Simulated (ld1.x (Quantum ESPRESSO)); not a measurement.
## Cm (Z = 96): variants of one TM semilocal potential

Base potential:

```json
{
  "Element": "curium (Cm)",
  "Generator": "ld1.x (Quantum ESPRESSO) 7.5",
  "Type": "norm-conserving Troullier–Martins (semilocal form)",
  "Functional": "LDA (PZ)",
  "Relativity": "scalar-relativistic",
  "Frozen core": "[Xe] 4f14 5d10 6s2",
  "Valence charge": "16",
  "Reference configuration": "5f7 6p6 6d1 7s1.5 7p0 (charge +0.5)",
  "Partial waves": "7s (bound): rc 3.00 bohr; 6p (bound): rc 1.70 bohr; 6d (bound): rc 2.65 bohr; 5f (bound): rc 1.30 bohr",
  "Local potential": "the f channel",
  "Core correction": "none"
}
```

Cutoffs, loose and tight: the cutoffs (Ry, on a coarse ladder) from which the occupation-weighted sum of valence levels, in a spherical-Bessel basis at the reference potential, stays within 10 and 1 mRy of its value at 400 Ry. They do not see the model core or the augmentation charge, which bear on the density cutoff. Test errors are all-electron minus pseudo excitation energies from the reference, over the configurations 5f7 6p6 6d1 7s2 7p0; 5f7 6p6 6d1 7s1 7p0; 5f7 6p6 6d1 7s0 7p0; 5f7 6p6 6d2 7s0 7p0; 5f7 6p5 6d1 7s2 7p0; 5f7 6p6 6d1 7s1 7p1; 5f7 6p6 6d0 7s0 7p0 (two spin-polarised tests are not counted in the largest error). A dash means not determined; rows that change the core or the reference have their own tests. The largest error is taken over the tests solved by every variant that gives reliable tests at all: 5f7 6p5 6d1 7s2 7p0; 5f7 6p6 6d0 7s0 7p0; 5f7 6p6 6d1 7s0 7p0; 5f7 6p6 6d1 7s1 7p0; 5f7 6p6 6d1 7s2 7p0; 5f7 6p6 6d2 7s0 7p0.

A semilocal file is local in each channel, so a ghost entry of none says nothing of the separable form that plane-wave codes build from it.

| change | outcome | cutoff, loose | cutoff, tight | bound ghosts | largest test error (meV) |
| --- | --- | --- | --- | --- | --- |
| base | generated | 140 Ry | 160 Ry | none | -66 |
| wave 5f (bound): rc 1.30 bohr becomes 5f (bound): rc 0.84 bohr | generated | 300 Ry | over 300 Ry | none | -67 |
| wave 5f (bound): rc 1.30 bohr becomes 5f (bound): rc 1.26 bohr | generated | 160 Ry | 160 Ry | none | -66 |
| wave 5f (bound): rc 1.30 bohr becomes 5f (bound): rc 1.36 bohr | generated | 140 Ry | 160 Ry | none | -66 |
| wave 5f (bound): rc 1.30 bohr becomes 5f (bound): rc 1.50 bohr | generated | 120 Ry | 140 Ry | none | -66 |
| wave 5f (bound): rc 1.30 bohr becomes 5f (bound): rc 1.70 bohr | generated | 110 Ry | 140 Ry | none | -67 |
| wave 5f (bound): rc 1.30 bohr becomes 5f (bound): rc 1.80 bohr | generated | 100 Ry | 140 Ry | none | -68 |
| wave 5f (bound): rc 1.30 bohr becomes 5f (bound): rc 1.96 bohr | generated | 90 Ry | 140 Ry | none | -70 |

**Question.** What comes out with this change to the base: wave 5f (bound): rc 1.30 bohr becomes 5f (bound): rc 1.02 bohr?

**Answer.** outcome: generated; cutoff, loose: 180 Ry; cutoff, tight: 230 Ry; bound ghosts: none; largest test error (meV): -67.

**Question.** What comes out with this change to the base: wave 5f (bound): rc 1.30 bohr becomes 5f (bound): rc 1.12 bohr?

**Answer.** outcome: generated; cutoff, loose: 160 Ry; cutoff, tight: 200 Ry; bound ghosts: none; largest test error (meV): -67.

Reading the sweep of the f radius (base included, trends over the rows without a ghost): The loose cutoff falls from 300 Ry at 0.84 to 90 Ry at 1.96 bohr. A larger radius leaves more room for a smooth pseudo-wave, so fewer plane waves are needed; a smaller one forces it to follow the all-electron wave where it bends sharply.

Run times: 10 timed runs behind this took 2.6 to 4 s of wall time each (median 3.2 s), on one thread (processor not recorded).
